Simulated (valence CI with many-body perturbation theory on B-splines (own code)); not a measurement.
Values are calculated unless marked as measured or tabulated.
**Og¹¹³⁺: input, log and results**

The program does CI of the valence electrons with many-body perturbation theory for a frozen closed Dirac-Fock core.

Command, and the settings that its task file holds:

```sh
python run_cv.py task.json out
```

```
atom Og  Z=118  mass_number=295  rms_radius_fm=6.1352
core [He]
valence 2s2 3p1
avg = 1
basis = S
breit = 1
cap = 10000
capref = 1200
cscale = 1
de = 0.0
dress = 0
eps = 2e-08
extrap = 1
h = 0.27
hh = 1
l2 = 3
lcore = 6
maxit = 60
n2 = 5
natural = 1
nlev = 21
nno = [3, 3, 3, 2, 1]
nroot = 26
nsp = [3, 3, 2, 1, 0]
pt2 = 1
qed = 1
rpa = 1
s1 = 1
s2 = 1
s3 = 1
screen = 1
tol = 2e-05
whole = 1
```

Problem. What became of the run, and why?

Solution. It gave no result: the start configuration must fill the lowest shells above the core. The program said: "3p is not the lowest shell of its kind above the core".

Run time: the calculation behind this lasted 0.1 s of wall time on one thread of Intel Xeon Platinum 8488C (Sapphire Rapids). The host was shared with other jobs, which can slow a run.
